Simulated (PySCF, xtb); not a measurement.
C₄H₈OSi, SMILES C(#CCCO)[SiH3].

GFN2-xTB in xtb at its own geometry gives an orbital gap of 5.28 eV and a dipole moment of 1.68 D.

The structure is a stationary point at PBE0-D3(BJ)/def2-SVP. The structure was generated by enumeration, and PubChem lists no compound with its InChIKey, so it may never have been made. The values are those of a single conformer.

Question: What does M06-2X/def2-TZVP (PySCF) give? (Estimate from the structure and the level; the computed values follow.)

Answer: gap 9.82 eV (levels -8.93 and 0.89 eV), dipole 1.46 D.
